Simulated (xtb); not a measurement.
C2H9GaN, charge +1, singlet, at a GFN2-xTB geometry (such geometries of metal compounds can be far from the true shape).

Here is a job for xtb.
```
$ xtb mol.xyz --gfn 0 --chrg 1 --alpb methanol --json

# file mol.xyz
13

Ga     0.01230320     0.27085287     0.07317890
C      1.56217051     0.91239822    -1.08138031
H      2.48093940     0.40995923    -0.76770611
H      1.69143509     1.99225895    -0.97680614
H      1.35524775     0.67334755    -2.12801519
C     -1.51190352     0.36240503     1.42058717
H     -2.42862361    -0.00827270     0.95410195
H     -1.66612628     1.39262866     1.75006911
H     -1.26863868    -0.25754025     2.28741157
N     -0.07882585    -1.91227677    -0.51159490
H     -0.77979814    -2.08684462    -1.23480529
H     -0.32440056    -2.51666217     0.27535179
H      0.80874464    -2.25819564    -0.88222419
```

Question: What does this run give for the total energy, partial charges in atom order, HOMO-LUMO gap?

Answer: 
- total energy = -11.7443 Eh
- partial charges in atom order = Ga1 0.74, C2 -0.63, H3 0.25, H4 0.25, H5 0.26, C6 -0.63, H7 0.26, H8 0.25, H9 0.25, N10 -1.52, H11 0.51, H12 0.51, H13 0.51
- HOMO-LUMO gap = 3.46 eV
